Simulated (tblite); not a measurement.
Species: C7H9FGe.
Structure used (GFN2-xTB), in Å, numbered top down from 1:
```xyz
18
C7H9FGe angstrom
F     -3.4736    1.0253   -0.7870
C     -3.0158   -0.0598   -0.0647
C     -1.5136   -0.0606   -0.0184
C     -0.7786   -0.7029   -1.0064
C      0.6034   -0.6765   -0.9759
C      1.2811   -0.0075    0.0351
Ge     3.2320    0.0523    0.0861
C      0.5388    0.6378    1.0173
C     -0.8423    0.6150    0.9936
H     -3.4063   -0.9505   -0.5681
H     -3.4514    0.0322    0.9358
H     -1.2921   -1.2241   -1.8020
H      1.1672   -1.1829   -1.7487
H      3.7408    1.4316   -0.1836
H      3.8115   -0.8720   -0.9335
H      3.7422   -0.3395    1.4356
H      1.0541    1.1636    1.8108
H     -1.4062    1.1248    1.7621
```

Computed with GFN2-xTB (tblite): harmonic, unscaled wavenumbers at the GFN2-xTB geometry, gas phase. Against measured fundamentals such values can be off by several per cent, at times by over 20. Modes of hydrogen on germanium can be 10 to 20 % off. One conformer, not necessarily the lowest. The optimisation stopped once no atom felt more than 0.01 eV/Å.

Lowest wavenumbers of the output (negative numbers stand for imaginary wavenumbers):
```
mode    cm-1
  1     -23.7
  2       3.7
  3      65.9
  4     150.2
  5     172.0
  6     257.2
  7     330.9
  8     342.4
```

Q: Is this structure a minimum?

A: Not by this Hessian. 1 mode is imaginary beyond 20i (24i cm⁻¹), so at this level the point lies at or near a first-order saddle. The curvature is small, so loose convergence or finite differences may be the whole cause.

Q: Which atoms move in the imaginary mode?

A: 24i: F1 (alkyl fluorine) 45 %. These are shares of the mass-weighted motion.

Q: What is the remedy?

A: Step along that mode in both directions, optimise again with tighter thresholds and repeat the frequencies. The zero-point energy of this point (80.7 kcal/mol) counts the 47 real modes alone, and thermal corrections from it aren't those of a minimum.

Time and hardware: the GFN2-xTB harmonic vibrations run behind this (18 atoms in its input) needed 1.1 s on one thread of Arm Neoverse N1, with a peak memory of 0.18 GiB. The host was shared with other jobs.
